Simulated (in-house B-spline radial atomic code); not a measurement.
# RPA and G0W0 on r2SCAN0: Fr⁸⁺

Configuration [Xe] 4f14 5d10 6s1, highest spin, mean-field start r2SCAN0. Computed with an all-electron radial atomic-structure program (B-spline basis): all electrons, scalar-relativistic (spin-free one-electron X2C), finite nucleus, each spin shell either full or empty, empty states to l = 9 with an (l + 1/2)⁻⁴ tail; G0W0 by contour deformation at full frequency.

Without the two-electron picture change, the correlation of inner shells comes somewhat too large for so heavy an element.

Command:
```bash
python run_gw.py task.json out
```
Settings (radii: box in bohr, nucleus in fm):
```
Z                        87
electrons                79
configuration            [Xe] 4f14 5d10 6s1
hamiltonian              x2c
method                   r2scan0
lmax                     9
rms_radius               5.6951
spin_polarised           True
box_radius               7.7
intervals                65
ion_configuration        [Xe] 4f14 5d10
```

Cost of the run: 5.3 s on 1 thread of AMD EPYC 9R45 96-Core Processor (shared host).

Energies (hartree):

```csv
term,value
mean-field total,-24250.17135
Hartree-Fock functional on these orbitals,-24244.13892
direct second order,-7.9387
second-order exchange,1.9722
SOSEX correction,1.8804
```

Question: What is the RPA correlation energy, and what remains with SOSEX?

Answer: RPA gives -7.1333 hartree (-2.46 eV per electron); RPA + SOSEX gives -5.2529, and the second-order doubles -5.9665 hartree (no singles). RPA lacks exchange-type terms and so overcorrelates at short range.

Quasi-particle levels (eV):

| level | occupied | mean field | Σx - vxc | Σc | QP weight | G0W0 |
| --- | --- | --- | --- | --- | --- | --- |
| 6s up | yes | -118.18 | -2.69 | ? | ? | ? |
| 5d down | yes | -158.16 | -7.20 | -0.41 | 0.971 | -165.77 |
| 5d up | yes | -158.73 | -7.21 | -0.46 | 0.873 | -166.40 |
| 6s down | no | -112.30 | 7.01 | -3.20 | 0.976 | -108.49 |

G0W0 = mean field + (Σx - vxc) + Σc, with Σc (partial-wave tail included) taken at the quasi-particle energy. Only the outer levels were computed. Levels of low weight are left out.

Question: Where does G0W0 put 6s up?

Answer: At -123.39 eV, with Σc = -2.52 eV and a quasi-particle weight of 0.980. The tabulated removal energy is 120 ± 2.2 eV (NIST, tabulated theory); the calculation leaves out spin-orbit coupling, Breit and QED terms, and what these don't explain is the method's own error.

Question: What does it cost to remove one electron (to [Xe] 4f14 5d10) by differences of total energies, each species on its own start (correlation terms add to the Hartree-Fock functional)?

Answer: r2SCAN0 122.67 eV, Hartree-Fock functional 120.54 eV, + RPA 123.13 eV, + RPA + SOSEX 122.46 eV, + second order 123.58 eV. Tabulated: 120 ± 2.2 eV (NIST, tabulated theory); the calculation leaves out spin-orbit coupling, Breit and QED terms, and what these don't explain is the method's own error.
